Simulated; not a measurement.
Species: the radium ion Ra46+. Configuration: [Kr] 4d6. Calculated with a radial shooting solver on a logarithmic mesh with Libxc functionals: scalar-relativistic Kohn-Sham, PBE, spin-unpolarised, spherical densities, point nucleus.

Normalised radial functions P(r) = r R(r), r in bohr:

r,3p,4s,4d
0.0006419,0.0087,0.2089,0.0000
0.000816,0.0128,0.2463,0.0000
0.001037,0.0189,0.2889,0.0001
0.001319,0.0278,0.3366,0.0001
0.001676,0.0409,0.3887,0.0002
0.002114,0.0593,0.4417,0.0004
0.002688,0.0870,0.4967,0.0008
0.003417,0.1270,0.5470,0.0014
0.004343,0.1845,0.5857,0.0027
0.005521,0.2657,0.6027,0.0051
0.007019,0.3783,0.5845,0.0095
0.008923,0.5299,0.5154,0.0176
0.01134,0.7261,0.3795,0.0325
0.01442,0.9652,0.1660,0.0588
0.01833,1.2312,-0.1212,0.1044
0.0233,1.4831,-0.4512,0.1804
0.02939,1.6426,-0.7445,0.2958
0.03736,1.6139,-0.9123,0.4711
0.0475,1.2671,-0.8132,0.7058
0.06038,0.5241,-0.3648,0.9745
0.07676,-0.5606,0.3647,1.2026
0.09758,-1.7321,1.0780,1.2565
0.124,-2.5771,1.3096,0.9746
0.1577,-2.7355,0.7122,0.2689
0.2005,-2.1796,-0.5578,-0.7340
0.2548,-1.2856,-1.7651,-1.6424
0.3214,-0.5560,-2.1350,-1.9926
0.4086,-0.1552,-1.5960,-1.6512
0.5194,-0.0259,-0.7537,-0.9302
0.6603,-0.0023,-0.2143,-0.3383
0.8394,-0.0001,-0.0331,-0.0720
1.067,0.0000,-0.0024,-0.0079

3p: eigenvalue -6048.1 eV, 1 radial node at r = 0.0683 bohr, <r> = 0.159 bohr, 90 % of the charge inside 0.238 bohr. 4s: eigenvalue -3080.4 eV, 3 radial nodes at r = 0.0167, 0.0686, 0.182 bohr, <r> = 0.319 bohr, 90 % of the charge inside 0.451 bohr. 4d: eigenvalue -2466.8 eV, 1 radial node at r = 0.169 bohr, <r> = 0.332 bohr, 90 % of the charge inside 0.483 bohr.

Run time: the run behind this needed 0.12 s on one thread (processor not recorded).
